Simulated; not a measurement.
Results of a calculation; reference values are marked as such.
Neutral aluminium, 13 electrons, occupied as [Ne] 3s1 3p2 (not the ground configuration).

Code: a radial shooting solver on a logarithmic mesh with Libxc functionals. Model: scalar-relativistic Kohn-Sham, r2SCAN, spin-polarised, spherical densities, finite nucleus; open shells are filled with parallel spins first; meta-GGA in the generalised Kohn-Sham scheme; Fermi nuclear charge, rms radius 3.061 fm.

Energy parts (hartree):
total: -242.67926
kinetic: 243.15303
electron-nucleus: -579.85451
Hartree: 112.62708
exchange-correlation: -18.60486

Orbitals (lengths in bohr, moments of r in powers of bohr):
| orbital | occ. | eigenvalue (hartree) | <1/r> |
|---|---|---|---|
| 1s up | 1 | -55.95298 | 12.63 |
| 1s down | 1 | -55.94324 | 12.63 |
| 2s up | 1 | -4.14806 | 2.351 |
| 2s down | 1 | -4.14002 | 2.346 |
| 2p up | 3 | -2.66858 | 2.212 |
| 2p down | 3 | -2.65541 | 2.211 |
| 3s up | 1 | -0.35766 | 0.5337 |
| 3p up | 2 | -0.14894 | 0.4203 |

The highest occupied level is 3p up at -4.053 eV. The electron density at the nucleus is 1500 e/bohr^3 (large components only). Spin moment in Bohr magnetons: 3.

Run time: the calculation behind this took 0.21 s of wall time on one thread (processor not recorded).
